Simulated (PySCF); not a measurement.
What settings do to a single point of [Lu(H2S)3]3+

The sound run of [Lu(H2S)3]3+ (singlet in the valence; each metal's 4f electrons, 14 of them, lie in its core potential, out of spins and levels) uses PySCF 2.14.0, RKS TPSS, Lu lcecp-1-SVP with ECP60, S def2-SVP, H def2-SVP; non-relativistic Hamiltonian with scalar-relativistic core potentials where named; density fitting; no spin-orbit coupling, grid (50, 194), threshold 1e-8 Eh and 55 cycles, at the relaxed geometry:

```xyz
10

Lu    0.0585   -0.0761    0.7626
S     2.6054    0.0085   -0.3601
H     3.4906   -0.0621    0.6869
H     2.8795   -1.2343   -0.8736
S    -1.3424    2.1876   -0.0301
H    -1.4785    2.9884    1.0768
H    -0.4637    2.9997   -0.7014
S    -1.4958   -2.3273    0.2510
H    -2.8050   -1.9167    0.2860
H    -1.4487   -2.5677   -1.0980
```

There Lu1 has a Mulliken charge of 1.53 e and the dipole about the centre of mass is 1.15 D. Each run below changes one thing and starts from free metal ions and neutral atoms unless it says otherwise; with 55 cycles, smearing, a level shift and second-order steps follow where DIIS fails, and their cycles count. Energy shifts count from the sound run. On f atoms grids over 110 angular points are at least (60, 302).

```json
{"change": "start from a density of up to 30 smeared cycles (not counted)", "outcome": "converged", "cycles": "8", "energy shift (eV)": "0.0000", "largest force component (eV/Å)": "0.02", "charge on Lu1 (e)": "1.53", "dipole about the centre of mass (D)": "1.15"}
{"change": "cycle limit 5", "outcome": "not converged", "cycles": "5", "energy shift (eV)": "–", "largest force component (eV/Å)": "–", "charge on Lu1 (e)": "–", "dipole about the centre of mass (D)": "–"}
{"change": "grid (30, 86)", "outcome": "converged", "cycles": "11", "energy shift (eV)": "0.0658", "largest force component (eV/Å)": "0.11", "charge on Lu1 (e)": "1.53", "dipole about the centre of mass (D)": "1.15"}
```

Question: How does the run with this change end: all coordinates × 0.94?

Answer: outcome converged, cycles 11, energy shift (eV) 0.82, largest force component (eV/Å) 2.39, charge on Lu1 (e) 1.44, dipole about the centre of mass (D) 1.14.

Forces carry noise of the integration grid, about 0.01 to 0.03 eV/Å.

No frequency check is given that shows the relaxed geometry to be a minimum. An lcecp potential fixes the number of 4f electrons, so in runs with it no electron can move into or out of that shell.

Time and hardware: 6 timed runs behind this (inputs of 10 atoms; 1 unconverged or failed) lasted 3.5 s to 4.5 min of wall time each (median 9.6 s), on 2 threads of Arm Neoverse V1. The hosts were shared with other jobs, which can slow a run.
